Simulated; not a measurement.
Reactions of `C[SiH](F)Cl`.

Calculated with an electronic-structure code (gas phase, PBE0-D4/def2-TZVP geometries, no zero-point term in ΔE). CCSD(T)/CBS adds triple-zeta CCSD(T) − MP2 to the extrapolated MP2 energy (def2 sets, frozen cores). This one scheme is used for every species. DFT in def2-TZVPP. def2 core potentials past Kr. For Br, Ge, In, Mg, Se outer-core shells are correlated without core-valence functions, which leaves a few kJ/mol of doubt a bond. Scalar relativity is left out up to krypton. One conformer a species, not always the lowest.

```csv
reaction,CCSD(T)/CBS(def2) (kJ/mol)
`C[SiH](F)Cl` + `C=C[CH2][GeH]([F])[F]` → `C=CC[SiH](F)Cl` + `[CH3][GeH]([F])[F]`,1
`C[SiH](F)Cl` + `C=C([SiH3])OC=S` → `C[SiH](Cl)OC=S` + `C=C(F)[SiH3]`,?
`C[SiH](F)Cl` + `[CH3][InH][Br]` → `C[Si](F)(Cl)Br` + `[CH3][InH2]`,65
`C[SiH](F)Cl` + `BCC(F)Cl` → `BC[SiH](C)F` + `FC(Cl)Cl`,135
`C[SiH](F)Cl` + `[GeH3][CH]=[Se]` → `[CH3][GeH2][CH]=[Se]` + `F[SiH2]Cl`,19
`C[SiH](F)Cl` + `CCO` → `CCO[SiH](C)F` + HCl,?
`C[SiH](F)Cl` + `O[SiH3]` → `F[SiH](Cl)O[SiH3]` + CH₄,?
`C[SiH](F)Cl` + `[SH][Mg][SH]` → `C[S][Mg][SH]` + `F[SiH2]Cl`,89
`C[SiH](F)Cl` + `S[SiH2]C1BC1` → `C[SiH](F)[SiH2]S` + `ClC1BC1`,215
`C[SiH](F)Cl` + `FC1=C(Cl)[SiH2]1` → `C[Si](F)(F)Cl` + `ClC1=C[SiH2]1`,-252
```

Question: Fill in the missing values. (Estimate.)

Answer: The calculation gave: `C[SiH](F)Cl` + `C=C([SiH3])OC=S` → `C[SiH](Cl)OC=S` + `C=C(F)[SiH3]`: +62.3 kJ/mol; `C[SiH](F)Cl` + `CCO` → `CCO[SiH](C)F` + HCl: -7.5 kJ/mol; `C[SiH](F)Cl` + `O[SiH3]` → `F[SiH](Cl)O[SiH3]` + CH₄: -130.2 kJ/mol.

Largest T1 diagnostic: 0.016, for `C=C([SiH3])OC=S`.

Wall times of runs on species here (2 to 15 atoms): PBE0-D4/def2-TZVPP single point (30 runs), 0.2 to 4.9 s each on 2 to 4 threads, plus one NVIDIA H100 GPU for 3 of the runs; PBE0-D4/def2-TZVP vibrational analysis (20 runs), 1.5 s to 2.5 min each on 2 to 4 threads, plus one NVIDIA H100 GPU for one of the runs. They ran on various AMD EPYC, Arm Neoverse and Intel Xeon processors (where recorded). Some hosts and some GPUs were shared, and the program was a development build.
